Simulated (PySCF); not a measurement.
Job file and geometry (Å, from GFN2-xTB) of an NMR shielding run on SMILES COC(=O)CCCO, C₅H₁₀O₃, PySCF 2.14.0, density-fitted response routines, GIAO PBE0/pcSseg-1 NMR shielding, non-relativistic, gas phase; density fitting, a coarse starting grid and PySCF grid level 2 are the driver's defaults:

```
$ OMP_NUM_THREADS=1 python probes_run.py task.json out

{"job": {"kind": "nmr", "xc": "PBE0", "basis": "pcSseg-1"}, "charge": 0, "multiplicity": 1}
C      3.433554     0.031397    -0.197334
O      2.143529    -0.524203     0.020202
C      1.102316     0.227141    -0.359138
O      1.216732     1.309320    -0.871418
C     -0.203448    -0.456039    -0.034141
C     -1.326483    -0.010391    -0.968998
C     -2.699341    -0.282749    -0.352011
O     -2.890561     0.405807     0.859998
H      3.503689     1.018819     0.262988
H      3.627389     0.127789    -1.267448
H      4.142099    -0.655650     0.257407
H     -0.469810    -0.174576     0.989769
H     -0.058276    -1.535740    -0.054903
H     -1.251909    -0.525777    -1.927017
H     -1.216764     1.061592    -1.154551
H     -2.801533    -1.341909    -0.103732
H     -3.485616    -0.017815    -1.073504
H     -2.774326     1.349302     0.697416
```

Question: Write the output of this run.

Answer: 
```
coarse grid: 14888 points
cycle   1  E = -421.4386403537  dE =  1.144e+00  |g| = 1.024e+00  |ddm| = 3.611e+00
cycle   2  E = -421.1005508843  dE =  3.381e-01  |g| = 1.711e+00  |ddm| = 1.878e+00
cycle   3  E = -421.6162237137  dE = -5.157e-01  |g| = 2.814e-01  |ddm| = 1.337e+00
cycle   4  E = -421.6300550219  dE = -1.383e-02  |g| = 9.337e-02  |ddm| = 2.378e-01
cycle   5  E = -421.6314292290  dE = -1.374e-03  |g| = 2.249e-02  |ddm| = 6.004e-02
cycle   6  E = -421.6315361127  dE = -1.069e-04  |g| = 6.102e-03  |ddm| = 2.074e-02
cycle   7  E = -421.6315438195  dE = -7.707e-06  |g| = 1.389e-03  |ddm| = 5.114e-03
final grid: 143384 points
cycle   8  E = -421.7111085589  dE = -2.857e-05  |g| = 1.514e-02  |ddm| = 2.775e-02
cycle   9  E = -421.7110549486  dE =  5.361e-05  |g| = 2.298e-02  |ddm| = 2.343e-02
cycle  10  E = -421.7111501889  dE = -9.524e-05  |g| = 2.362e-03  |ddm| = 1.482e-02
cycle  11  E = -421.7111511998  dE = -1.011e-06  |g| = 4.606e-04  |ddm| = 1.588e-03
cycle  12  E = -421.7111512324  dE = -3.261e-08  |g| = 1.850e-04  |ddm| = 4.003e-04
cycle  13  E = -421.7111512393  dE = -6.848e-09  |g| = 2.667e-05  |ddm| = 1.395e-04
cycle  14  E = -421.7111512394  dE = -1.406e-10  |g| = 9.511e-06  |ddm| = 3.011e-05
converged SCF energy = -421.7111512394

GIAO shielding tensors (ppm)
atom      isotropic    diamagn.    paramagn.     s11        s22        s33       span
  0 C      133.228     241.964    -108.736    103.485    117.693    178.505     75.020
  1 O      143.483     401.422    -257.938    -41.150    225.071    246.529    287.679
  2 C        5.293     254.739    -249.446    -90.962     37.749     69.091    160.054
  3 O      -93.607     404.270    -497.877   -385.226   -228.534    332.940    718.165
  4 C      154.089     251.717     -97.628    128.897    152.022    181.349     52.452
  5 C      153.289     249.133     -95.844    143.741    148.425    167.701     23.961
  6 C      121.730     241.204    -119.474     94.155    114.159    156.876     62.721
  7 O      300.912     390.752     -89.840    241.155    285.564    376.019    134.864
  8 H       27.643      28.127      -0.484     23.955     25.665     33.309      9.354
  9 H       27.902      27.582       0.320     23.977     25.766     33.964      9.987
 10 H       27.994      27.215       0.779     24.161     26.394     33.426      9.265
 11 H       28.693      32.480      -3.787     23.772     30.278     32.027      8.254
 12 H       29.518      33.049      -3.530     24.501     29.726     34.328      9.826
 13 H       30.197      31.566      -1.368     25.885     29.046     35.660      9.775
 14 H       29.691      32.755      -3.064     25.057     30.082     33.933      8.875
 15 H       28.220      28.268      -0.048     23.880     27.666     33.114      9.234
 16 H       27.497      27.226       0.271     22.236     27.230     33.026     10.790
 17 H       32.110      32.428      -0.318     23.929     29.047     43.353     19.423
```

Question: Turn these shieldings into chemical shifts. Shifts are taken against calculated references (same method and geometry level): ¹³C (σ = 186.93 ppm) and ¹H (σ = 31.72 ppm) against TMS; ¹⁷O (σ = 336.08 ppm) vs H2O.

Answer: Averaging equivalent atoms: C 2: 181.6; C 6: 65.2; C 0: 53.7; C 5: 33.6; C 4: 32.8; O 3: 429.7; O 1: 192.6; O 7: 35.2; H 8/9/10: 3.87; H 15/16: 3.86; H 11/12: 2.61; H 13/14: 1.77; H 17: -0.39 ppm. Unscaled 17O shifts of doubly bonded oxygen tend to come out too high, by tens of ppm or more. Experimental scales use liquid or dissolved standards, which lie at an offset from isolated H2O (liquid H2O: subtract about 36 ppm).

Size and cost of the density-fitted run: 186 basis functions, 25 s wall time on 1 thread of an Arm Neoverse V1, shared host; peak memory 0.83 GiB.
